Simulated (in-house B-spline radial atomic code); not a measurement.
Ionisation energies along the 76-electron series, configuration 1s2 2s2 2p6 3s2 3p6 3d10 4s2 4p6 4d10 4f14 5s2 5p6 5d3/2(4) 5d5/2(4), as differences of self-consistent energies. Dirac energy differences include first-order Breit, QED and recoil terms. NIST's values go from ground level to ground level; the uncertainty of those that are theory runs from under 0.1 % in few-electron ions to several per cent in heavy many-electron ones. Computed with an all-electron radial atomic-structure program (B-spline basis): Dirac-Hartree-Fock, jj configuration that fills j = l - 1/2 first, finite nuclei.

A number in brackets counts the electrons of a j subshell.

```
  ion          configuration after  ionisation energy (eV)  IE/(q+1)² (eV)  -ε less Coulomb ΔSCF (eV)  Breit and QED recoil part (eV)  tabulated value (eV)    tabulated kind  computed minus tabulated (eV)
 Pt2+  [Xe] 4f14 5d3/2(4) 5d5/2(3)                   29.67          3.2961                     1.2458                        0.023267                    29  tabulated theory                           0.67
 Au3+  [Xe] 4f14 5d3/2(4) 5d5/2(3)                   45.17          2.8231                     1.1556                        0.024161                    45  tabulated theory                           0.17
 Hg4+  [Xe] 4f14 5d3/2(4) 5d5/2(3)                   62.37          2.4949                     1.0957                        0.023398                  61.2          measured                           1.17
 Tl5+  [Xe] 4f14 5d3/2(4) 5d5/2(3)                   81.13          2.2537                     1.0534                         0.02119                    80  tabulated theory                           1.13
 Pb6+  [Xe] 4f14 5d3/2(4) 5d5/2(3)                  101.37          2.0687                     1.0225                        0.017676                 100.1  tabulated theory                           1.27
 Bi7+  [Xe] 4f14 5d3/2(4) 5d5/2(3)                  123.00          1.9219                    0.99906                         0.01293                   122  tabulated theory                           1.00
 Po8+  [Xe] 4f14 5d3/2(4) 5d5/2(3)                  145.99          1.8024                    0.98099                         0.00699                 146.1  tabulated theory                          -0.11
 At9+  [Xe] 4f14 5d3/2(4) 5d5/2(3)                  170.30           1.703                    0.96684                     -0.00011015                   169  tabulated theory                           1.30
Rn10+  [Xe] 4f14 5d3/2(4) 5d5/2(3)                  195.91           1.619                    0.95565                      -0.0083727                   195  tabulated theory                           0.91
Fr11+  [Xe] 4f14 5d3/2(4) 5d5/2(3)                  222.77           1.547                    0.94671                       -0.017816                 222.1  tabulated theory                           0.67
```

Time and hardware: 20 timed runs behind this took 0.95 to 4.2 s of wall time each (median 1.2 s), on one thread (processor not recorded).
